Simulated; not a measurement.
Two isomers of C2H9AlGe: A = `[CH3][AlH][GeH2][CH3]`, B = `[CH3][GeH2][CH2][AlH2]`.

Program: an electronic-structure code. Geometries: PBE0-D4/def2-TZVP. ΔE: electronic, gas phase. CCSD(T)/CBS adds triple-zeta CCSD(T) − MP2 to the extrapolated MP2 energy (def2 sets, frozen cores). DFT in def2-TZVPP. B3LYP here is the variant with VWN-RPA as its local correlation; programs differ in this. For Ge outer-core shells are correlated without core-valence functions, which leaves a few kJ/mol of doubt a bond. Scalar relativity is left out up to krypton. One conformer a species, not always the lowest.

**Question.** Which isomer does CCSD(T)/CBS put lower? Give the gap. (Estimate.)

**Answer.** The program gave: A, by 26.3 kJ/mol.

**Question.** Give E(B) − E(A) in kJ/mol with B3LYP, PBE-D4, B2PLYP, B3LYP-D4, HF/def2-TZVPP, CCSD(T)/def2-TZVPP, r2SCAN-D4. (Best estimate.)

**Answer.** Computed: B3LYP 40.3, PBE-D4 33.4, B2PLYP 32.6, B3LYP-D4 34.7, HF/def2-TZVPP 36.5, CCSD(T)/def2-TZVPP 24.9, r2SCAN-D4 29.0. None reverses the order clearly.

Largest T1 diagnostic: 0.011.

In def2-TZVPP, CCSD(T) changes the Hartree–Fock value by −11.6 kJ/mol (the triples alone add −2.4 kJ/mol) and MP2 changes it by −16.8 kJ/mol. The D4 term adds −5.6 kJ/mol with B3LYP and −2.7 kJ/mol with PBE0; it sums over pairs of atoms, weighted by their polarisabilities, and B3LYP, whose exchange is more repulsive, gets the larger term.

Wall-clock times of runs on species here (13 atoms): PBE-D4/def2-TZVPP single point (2 runs), 3.2 s each; r2SCAN-D4/def2-TZVPP single point (2 runs), 6 to 6.5 s each; B3LYP-D4/def2-TZVPP single point (2 runs), 6.5 to 7 s each; CCSD(T)/def2-TZVPP single point (2 runs), 4.2 to 4.4 min each. They ran on 4 threads of Arm Neoverse V1. The hosts were shared, and the program was a development build.
